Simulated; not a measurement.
Question: Coulomb parameter of the 3d shell of the manganese ion Mn2+ in the model configuration [Ar] 3d3.5 4s1.5, as a second difference U = [E(n + 0.5) + E(n - 0.5) - 2 E(n)] / (0.5)^2 with all orbitals relaxed. "Bare": the charge of the atom changes with n. "Screened": the 4s shell takes up the change at fixed total charge, which measures U(3d,3d) + U(4s,4s) - 2 U(3d,4s). Method: scalar-relativistic Kohn-Sham, r2SCAN, spin-unpolarised, spherical densities, finite nucleus; meta-GGA in the generalised Kohn-Sham scheme; Fermi nuclear charge, rms radius 3.7057 fm; computed with a radial shooting solver on a logarithmic mesh with Libxc functionals. Estimate both.

Answer: U(bare) = 17.414 eV, U(screened by 4s) = 4.219 eV, against the Slater integral F0(3d,3d) = 24.223 eV with frozen orbitals.

Cost: 5 timed runs behind this took 0.06 to 0.07 s of wall time each (median 0.06 s), on one thread (processor not recorded).
